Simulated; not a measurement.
Species: neutral vacancy in C34H36, charge 0, gas phase. Level: PBE-D3(BJ)/def2-SVP.  1 Ha = 627.51 kcal/mol.

| state | geometry | total energy (Ha) | <S²> |
|---|---|---|---|
| restricted singlet | restricted singlet | -1314.71817 | 0.00 |
| broken-symmetry singlet | restricted singlet | -1314.72375 | 0.67 |
| triplet | triplet | -1314.73004 | 2.01 |

Question: How much does spin polarisation lower the singlet? Give singlet minus triplet from the broken-symmetry energy, then say whether these rows allow Yamaguchi's approximate spin projection and settle which state lies lower.

Answer: Restricted minus broken-symmetry singlet: 3.5 kcal/mol. Broken-symmetry singlet minus triplet: 3.95 kcal/mol. The projection scales a gap taken at one geometry by <S²>T / (<S²>T − <S²>BS), assuming that the triplet alone contaminates the singlet. Here the two geometries differ, so it can't be applied: it needs the triplet's energy at the singlet's geometry. The triplet is the lowest of the three rows, but the broken-symmetry state wasn't relaxed, which puts the singlet too high, so the order of the states is not settled.
